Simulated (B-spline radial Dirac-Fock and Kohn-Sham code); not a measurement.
# Auger decay of the N5 hole in Lr

System: neutral lawrencium, [Rn] 5f14 7s2 7p1.

Input file task.json (cfg lists n, l and occupation; rrms is the nuclear radius in fm):

```json
{"items": [{
  "Z": 103,
  "q": 0,
  "cfg": [[1, 0, 2], [2, 0, 2], [2, 1, 6], [3, 0, 2], [3, 1, 6], [3, 2, 10], [4, 0, 2], [4, 1, 6], [4, 2, 10], [4, 3, 14], [5, 0, 2], [5, 1, 6], [5, 2, 10], [5, 3, 14], [6, 0, 2], [6, 1, 6], [7, 0, 2], [7, 1, 1]],
  "A": 266,
  "rrms": 5.9465,
  "do": ["binding", "quiet", "decay"],
  "holes": ["K", "L1", "L2", "L3", "M1", "M2", "M3", "M4", "M5", "N1", "N2", "N3", "N4", "N5", "N6", "N7"]
}]}
```

Command: `python xray_run.py task.json out`

Method: independent-particle radiative and Coulomb Auger rates from relativistic LDA hole-state orbitals, with Dirac-Fock energies. Computed with an atomic code on a B-spline grid. Kinetic energies are configuration averages from the vacuum level; the two-hole energies are estimated from single-hole states.

```csv
transition,kinetic energy (eV),width (meV),share (%)
N5-N7O3,116.4,865,13.9
N5-N6O5,247.2,772,12.5
N5-N7O4,250.7,891,14.4
N5-N7O5,268.9,1510,24.4
N5-N7P1,361.5,186,3.0
N5-N7P2,392.7,164,2.7
N5-N7O7,425.1,161,2.6
N5-O4O5,749.7,125,2.0
N5-O5O5,767.6,138,2.2
N5-O5O7,922.9,133,2.2
```

Coster-Kronig rates are the weakest part of this model and often come out 1.5 to 2.5 times too large. The listed channels hold 80 % of the non-radiative rate. Summed by principal shells, of 6.20 eV in all: NNO 72.7 %, NOO 17.4 %, NNP 8.2 %, NOP 1.1 %, NNQ 0.5 %.
